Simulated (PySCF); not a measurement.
# A survey of 33S NMR shifts

Computational details: geometry from GFN2-xTB, shieldings: GIAO PBE0/pcSseg-1, in PySCF (non-relativistic, isolated molecule, one computed conformer, averaged over atoms made equivalent by symmetry, fast rotation or ring inversion).

Shieldings were converted by a linear fit to measured shifts: 33S (scatter 33.3 ppm rms vs sulfate, solution or neat liquid). Occasional misses reach two or three times the rms, and more in compound classes unlike the fitted ones.

Task: Give the 33S shifts of `C1CSCS1`.

Result: 
```tsv
compound	environment	δ (ppm)
C1CSCS1	sulfide sulfur (×2)	-268
```

Task: Match the shifts 243, 142, -182, -272, -333 ppm to `C#Cc1csc2cc[nH]c12`, `CSc1cc(C(F)(F)F)nnn1`, `C=C[C@H](C)/C(=C\F)SC`, `C=C(C=O)[SiH2]OC(C)=S`, `C#Cc1snnc1[SiH3]`.

Result: 243: C#Cc1snnc1[SiH3] (aromatic ring sulfur); 142: C=C(C=O)[SiH2]OC(C)=S (thione sulfur); -182: C#Cc1csc2cc[nH]c12 (aromatic ring sulfur); -272: CSc1cc(C(F)(F)F)nnn1 (sulfide sulfur); -333: C=C[C@H](C)/C(=C\F)SC (sulfide sulfur).

Time and hardware: 6 timed runs behind this (PBE0/pcSseg-1 NMR shielding; inputs of 11 to 20 atoms) needed 10 s to 2.5 min of wall time each (median 46 s), on one thread of Arm Neoverse V1 (where recorded). Some hosts were shared with other jobs, which can slow a run.
